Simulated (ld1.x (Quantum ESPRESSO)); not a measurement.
## LDA (PZ) PAW dataset for selenium, scalar-relativistic all-electron reference.

ld1.x (Quantum ESPRESSO) 7.5 input, shortened:

```
&input
   title='Se', zed=34., rel=1, dft='PZ', iswitch=3,
   config='[Ar] 3d10 4s2 4p4 4d-2'
 /
 &inputp
   pseudotype=3, lpaw=.true., tm=.true., lloc=-1, rcloc=1.20,
   nlcc=.true., new_core_ps=.true., rcore=1.25,
   which_augfun='PSQ', rmatch_augfun_nc=.true.
 /
6
4S  1  0   2.00   0.00  1.15  1.45  0.0
4S  1  0   0.00  -0.45  1.15  1.45  0.0
4P  2  1   4.00   0.00  1.20  1.50  0.0
4P  2  1   0.00  -0.20  1.20  1.50  0.0
4D  3  2  -2.00   0.45  1.25  1.50  0.0
4D  3  2  -2.00   3.20  1.25  1.50  0.0
 &test
   configts(1)='4s2 4p4'
 /
```

(1) Does this generation succeed?

## Answers

(1) No. ld1.x (Quantum ESPRESSO) 7.5 stopped with "new_paw_hamiltonian: negative rho": the spherical valence density built from the smooth waves and the augmentation charge turned negative at some radius.

Run time: the run behind this lasted 0.13 s of wall time on one thread (processor not recorded).
